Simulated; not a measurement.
Problem. All-electron atom: Cm in [Rn] 5f7 6d1 7s2 (the NIST ground configuration). All-electron calculation, scalar-relativistic Kohn-Sham, LDA (Slater exchange, Perdew-Wang correlation), spin-polarised, spherical densities, finite nucleus; open shells are filled with parallel spins first (spin-orbit coupling, left out, can overturn this in heavy ions); Fermi nuclear charge, rms radius 5.8153 fm; hard spherical wall at 10 bohr. Program: a radial shooting solver on a logarithmic mesh with Libxc functionals. Some entries of the table are withheld. Estimate them.

orbital  occ.  eigenvalue (Ry)  <r> (bohr)
1s down     1        -9452.524     0.01281
1s up       1        -9452.524     0.01281
2s up       1        -1797.228     0.05374
2s down     1        -1797.224     0.05374
2p up       3        -1471.504     0.05066
2p down     3        -1471.500     0.05066
3s up       1        -460.1878      0.1388
3s down     1        -460.1284      0.1388
3p up       3        -370.6560      0.1439
3p down     3        -370.5943      0.1439
3d up       5        -297.6646      0.1312
3d down     5        -297.6142      0.1312
4s up       1        -120.2697      0.2991
4s down     1        -120.2252      0.2991
4p up       3        -91.05384      0.3240
4p down     3        -91.01242      0.3240
4d up       5        -63.32453      0.3353
4d down     5        -63.27893      0.3352
4f up       7        -34.56662      0.3276
4f down     7        -34.50332      0.3275
5s up       1        -27.49229      0.6137
5s down     1        -27.29608      0.6123
5p up       3        -18.24575      0.6930
5p down     3        -18.00143      0.6911
5d up       5         -8.97564      0.8055
5d down     5         -8.69021      0.8033
6s up       1         -4.20757       1.340
6s down     1         -3.93362       1.352
6p up       3         -1.98309       1.672
6p down     3         -1.77048       1.705
5f up       7         -0.59526       1.219
7s up       1         -0.35727       3.702
5f down     0         -0.31344       1.270
7s down     1         -0.30293       3.877
6d up       1         -0.18380       2.998
6d down     0         -0.09663       3.347
7p up       0         -0.07213       4.966
7p down     0         -0.04639       5.132
7d up       0          0.22169       5.990
7d down     0          0.25127       5.880
6f up       0              (1)       6.225
6f down     0              (2)       6.292

Solution. 
(1) 6f up eigenvalue (Ry): 0.30168
(2) 6f down eigenvalue (Ry): 0.31098

Time and hardware: the run behind this needed 0.42 s of wall time on one thread (processor not recorded).
